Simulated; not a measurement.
The numbers below are computed, except where a source is named.
Q: Ionisation of neutral dubnium, [Rn] 5f14 6d3 7s2, to [Rn] 5f14 6d2 7s2 as the strength of local exchange is varied. Code: a radial shooting solver on a logarithmic mesh with Libxc functionals. Model: scalar-relativistic Kohn-Sham, Slater X-alpha exchange (alpha = 2/3 is LDA exchange), no correlation, spin-polarised, spherical densities, finite nucleus; open shells are filled with parallel spins first (spin-orbit coupling, left out, can overturn this in heavy ions); Fermi nuclear charge, rms radius 5.96 fm (estimated from 0.836 A^(1/3) + 0.57 fm).

alpha  E(Db) (hartree)  exchange (hartree)  IE (eV)  -e of the level emptied (eV)  <r> of it (bohr)
0.553      -39319.4658           -474.3574    5.261                    1.855 (6d)             2.711
0.556      -39322.0672           -476.9645    5.290                    1.878 (6d)             2.706
0.759      -39498.5245           -654.2124    7.409                    3.633 (6d)             2.457
0.873      -39597.9869           -754.4733    8.737                    4.789 (6d)             2.351
0.931      -39648.6920           -805.6824    9.448                    5.420 (6d)             2.303
0.99       -39700.3415           -857.9119   10.197                    6.091 (6d)             2.258
?          -39418.4496           -573.6788    6.408                    2.786 (6d)             2.559

Which alpha was used in the last row?

A: alpha = 0.667. NIST Atomic Spectra Database: 6.8 +/- 0.5 eV (theoretical). The Delta-SCF value meets it near alpha = 0.70. Open shells are spherical and high-spin; term and fine-structure splittings are not resolved. Spin-orbit splitting is averaged out at the scalar-relativistic level.

Time and hardware: 14 timed runs behind this took 0.46 to 0.49 s of wall time each (median 0.47 s), on one thread (processor not recorded).
